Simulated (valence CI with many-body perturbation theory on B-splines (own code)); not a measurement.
E1 transitions of Fm XXXVI

Calculated by valence CI with perturbative core correlation (CI+MBPT): five valence electrons over a frozen Dirac-Fock core [Kr] 4d10 4f14, a basis of 11 s, 11 p, 10 d, 8 f, 5 g, 2 h functions for each j, with the one-electron correlation potential Σ1, the two-electron term Σ2, the three-electron term Σ3, Breit, model QED; selected CI, second order for the rest, scaled by the run's own slope (own B-spline code, finite nucleus).

No measured spectrum was set against this ion. As an estimate, large intervals hold to a few tenths of a per cent, small ones and those within an open d or f shell to about a per cent. Among the levels kept, up to 260 cm⁻¹ of a level comes from second order outside the variational space, and about a tenth of that is noise between levels of different J, which matters for small intervals. The list stops below the first excitations out of the core.

Lines 1 to 17 of 17 in falling wavelength, among levels below 1970000 cm⁻¹, chosen from the strongest by gf and those to the six lowest levels. Wavelengths and rates use the calculated energies. Electric multipoles are in the length gauge with retardation, E1 and E2 with the static RPA response of the core. Weak lines are less certain than strong ones. Lines between different terms over intervals too small for the method are left out, as are lines whose strength nearly cancels. The highest levels of a list are the least certain.

Levels are named by their leading jj configuration (3d3/2^4 stands for four electrons in 3d with j = 3/2), which in mixed levels can hold well under half, so a name can repeat and another be missing.

```csv
λ vac (Å),Upper,Lower,A (s⁻¹),S (a.u.)
4033,(5s^2 5p1/2^2 5d3/2) J=3/2,(5s^2 5p1/2 5p3/2^2) J=1/2,2.42e+02,3.13e-05
1544,(5s^2 5p1/2^2 5d3/2) J=3/2,(5s^2 5p1/2 5p3/2^2) J=5/2,8.20e+04,5.96e-04
1050,(5s^2 5p1/2^2 5d3/2) J=3/2,(5s^2 5p1/2 5p3/2^2) J=3/2,4.69e+03,1.07e-05
359.4,(5s^2 5p1/2^2 5d5/2) J=5/2,(5s^2 5p1/2 5p3/2^2) J=5/2,6.41e+06,8.82e-04
323.9,(5s^2 5p1/2^2 5d5/2) J=5/2,(5s^2 5p1/2 5p3/2^2) J=3/2,5.54e+06,5.58e-04
153.3,(5s 5p1/2^2 5p3/2^2) J=5/2,(5s^2 5p1/2 5p3/2^2) J=5/2,1.06e+10,1.13e-01
146.5,(5s 5p1/2^2 5p3/2^2) J=5/2,(5s^2 5p1/2 5p3/2^2) J=3/2,1.48e+10,1.37e-01
143.4,(5s 5p1/2^2 5p3/2^2) J=1/2,(5s^2 5p1/2 5p3/2^2) J=1/2,3.30e+10,9.60e-02
141.8,(5s 5p1/2^2 5p3/2^2) J=3/2,(5s^2 5p1/2 5p3/2^2) J=1/2,1.74e+07,9.80e-05
134.2,(5s 5p1/2^2 5p3/2^2) J=3/2,(5s^2 5p1/2 5p3/2^2) J=5/2,3.94e+10,1.88e-01
130.2,(5s 5p1/2^2 5p3/2^2) J=1/2,(5s^2 5p1/2 5p3/2^2) J=3/2,1.21e+08,2.64e-04
128.9,(5s 5p1/2^2 5p3/2^2) J=3/2,(5s^2 5p1/2 5p3/2^2) J=3/2,1.23e+10,5.19e-02
95.51,(5s^2 5p1/2^2 5d3/2) J=3/2,(5s^2 5p1/2^2 5p3/2) J=3/2,3.14e+10,5.40e-02
79.33,(5s^2 5p1/2^2 5d5/2) J=5/2,(5s^2 5p1/2^2 5p3/2) J=3/2,3.70e+11,5.47e-01
61.18,(5s 5p1/2^2 5p3/2^2) J=5/2,(5s^2 5p1/2^2 5p3/2) J=3/2,2.48e+11,1.68e-01
58.15,(5s 5p1/2^2 5p3/2^2) J=1/2,(5s^2 5p1/2^2 5p3/2) J=3/2,5.09e+11,9.88e-02
57.89,(5s 5p1/2^2 5p3/2^2) J=3/2,(5s^2 5p1/2^2 5p3/2) J=3/2,1.05e+12,4.02e-01
```

The run behind this took 2.9 min on one thread of Intel Xeon Platinum 8259CL (Skylake/Cascade Lake). The host was shared with other jobs, which can slow a run.
